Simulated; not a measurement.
## Redistribution: C2H2F2 + C2H4ClI → C2H2FI + C2H4ClF

Species: C2H2F2 (vinylidene fluoride) `C=C(F)F`, singlet; C2H4ClI `CC(Cl)I`, singlet; C2H2FI `C=C(F)I`, singlet; C2H4ClF (1-chloro-1-fluoroethane) `CC(F)Cl`, singlet. The partners trade F for I; both sit on C, so the bond types are kept.

Shapes, held fixed at every level: PBE0-D4/def2-TZVP. Programs: an electronic-structure code. The zero-point and thermal change to 298 K, harmonic and unscaled (PBE0-D4/def2-TZVP), is -0.5 kJ/mol.

```
                level                   kind  ΔH(298 K) (kJ/mol)  less CCSD(T)/def2-TZVPP core time (sum over the molecules)
     SPW92/def2-TZVPP                    LDA               +13.8                     +2.2                               11 s
    PBE-D4/def2-TZVPP                    GGA               +10.2                     -1.4                               21 s
   PBE0-D4/def2-TZVPP          global hybrid               +13.4                     +1.8                               23 s
r2SCAN0-D4/def2-TZVPP          global hybrid               +13.3                     +1.7                               37 s
    B2PLYP/def2-TZVPP          double hybrid                +9.3                     -2.3                               43 s
      CCSD/def2-TZVPP  coupled cluster or CI               +11.6                      0.0                                  –
   CCSD(T)/def2-TZVPP  coupled cluster or CI               +11.6                      0.0                             11 min
```

The highest level, CCSD(T)/def2-TZVPP, gives ΔH(298 K) = +11.6 kJ/mol; the levels span +9.3 to +13.8. The column of differences is taken from that level and isn't an error. No measured value is set beside it here. For atoms past krypton def2 sets carry core potentials with scalar relativity. Outer-core shells of I are correlated, in sets that cover them unevenly. Core time is wall time times threads, on shared x86 and Arm servers, and rough.

Timing: 28 timed runs behind this (inputs of 6 to 8 atoms) needed 1 s to 1.7 min of wall time each (median 3.5 s), on 2 to 4 threads (processor not recorded). Among them: PBE-D4/def2-TZVPP single point (4 runs), 1.7 to 2.6 s each; PBE0-D4/def2-TZVPP single point (4 runs), 2.1 to 2.7 s each; r2SCAN0-D4/def2-TZVPP single point (4 runs), 3.2 to 4.3 s each; CCSD(T)/def2-TZVPP single point (4 runs), 29 s to 1.7 min each; PBE0-D4/def2-TZVP vibrational analysis (4 runs), 62 to 94 s each. The times give a sense of scale, and aren't a controlled comparison. The program was a development build.
